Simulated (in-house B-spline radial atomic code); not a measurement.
Lv⁵⁺. Computed with a B-spline radial atomic code. Model: all-electron spherical atom, spin shells full or empty, radial basis limit, no spin-orbit coupling, Breit or QED, empty-state partial waves extrapolated as (l+1/2)^-4, RPA, G0W0 and static COHSEX of the highest shell as one setting changes (uncorrelated shells keep exact exchange).

Configuration taken from the isoelectronic series.

In a row where one electron alone is correlated, RPA and GW hold only self-correlation.

Without the two-electron picture change, core correlation of heavy ions comes too large.

Given: element Lv; charge 5; filled core Rn; hamiltonian one-electron scalar X2C; mean-field start PBE0; highest l of empty states 9; nuclear rms radius 6.1226 fm; highest mean-field shell 7s up.

Shell: 5f 7 7, 6d 5 5, 7s 1 0 (electrons up and down).

```csv
lowest nl shells left uncorrelated,RPA correlation energy (hartree),G0W0 level (eV),G0W0 minus most complete (meV),COHSEX level (eV),linearised minus solved G0W0 (meV)
0,-10.993,-75.211,0,-77.379,-8.1
1,-10.482,-75.21,0.3,-77.378,-8.1
2,?,?,?,?,?
3,-9.4844,-75.21,0.9,-77.377,-8.1
4,-9.2693,-75.213,-2.1,-77.384,-8.1
5,-8.595,-75.211,-0.7,-77.384,-8.1
6,?,?,?,?,?
7,-7.2502,-75.213,-2.6,-77.394,-8.1
8,-6.6551,-75.212,-1.5,-77.4,-8.1
9,-5.5869,-75.194,16.1,-77.373,-8
10,-4.0084,-75.134,76.6,-77.286,-7.8
11,-3.8574,-75.153,57.9,-77.33,-7.8
12,-3.3588,-75.16,50.5,-77.363,-7.9
13,-2.4657,-75.129,81.1,-77.29,-7.8
14,-2.2765,-75.193,17.5,-77.409,-8
15,-0.88428,-74.841,369.9,-76.829,-6.7
16,-0.54671,-74.866,344.6,-76.896,-7.2
17,-0.0093958,-73.812,1398.2,-74.366,0.8
```

**Question.** What follows for lowest nl shells left uncorrelated = 6?

**Answer.** RPA correlation energy -7.4437 hartree; G0W0 level -75.204 eV; G0W0 minus most complete 7 meV; COHSEX level -77.371 eV; linearised minus solved G0W0 -8.1 meV.

**Question.** What follows for lowest nl shells left uncorrelated = 2?

**Answer.** RPA correlation energy -10.211 hartree; G0W0 level -75.211 eV; G0W0 minus most complete -0.5 meV; COHSEX level -77.38 eV; linearised minus solved G0W0 -8.1 meV.

Cost: 18 timed runs behind this needed 0.8 to 9.1 s of wall time each (median 4.4 s), on one thread of Intel Xeon 6975P-C (Granite Rapids). The hosts were shared, so the times are rough.
